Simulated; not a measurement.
Question: The mean radii <r> (bohr) of the occupied orbitals of an atom or ion are listed with their occupations. Calculated with a radial shooting solver on a logarithmic mesh with Libxc functionals: Dirac Kohn-Sham, PBEsol, spin-unpolarised, spherical densities, point nucleus.

orbital      occ.      <r>
1s1/2           2  0.01320
2s1/2           2  0.05463
2p1/2           2  0.04413
2p3/2           4  0.05464
3s1/2           2   0.1424
3p1/2           2   0.1336
3p3/2           4   0.1525
3d3/2           4   0.1313
3d5/2           6   0.1369
4s1/2           2   0.3090
4p1/2           2   0.3070
4p3/2           4   0.3441
4d3/2           4   0.3399
4d5/2           6   0.3508
4f5/2           6   0.3380
4f7/2           8   0.3433
5s1/2           2   0.6396
5p1/2           2   0.6638
5p3/2           4   0.7434
5d3/2           4   0.8268
5d5/2           6   0.8546
6p1/2           2    1.531
6p3/2           4    1.736
5f5/2     2.57143    1.245
5f7/2     3.42857    1.273
6f5/2    0.857143    5.038
6f7/2     1.14286    5.085

Name the element and its charge. Open shells, if any, are shared by 2j + 1.

Answer: Z = 94, plutonium, charge +2: Pu2+ in [Xe] 4f14 5d10 5f6 6p6 6f2. The 1s radius gives Z: for a bare nucleus <r> = (2 gamma + 1)/(2Z) with gamma = sqrt(1 - (Z/c)^2), 0.01306 bohr for Z = 94, and screening makes it slightly larger (0.01320 here). The occupations add up to 92, and the charge is Z minus that.

Run time: the calculation behind this needed 0.28 s of wall time on one thread (processor not recorded).
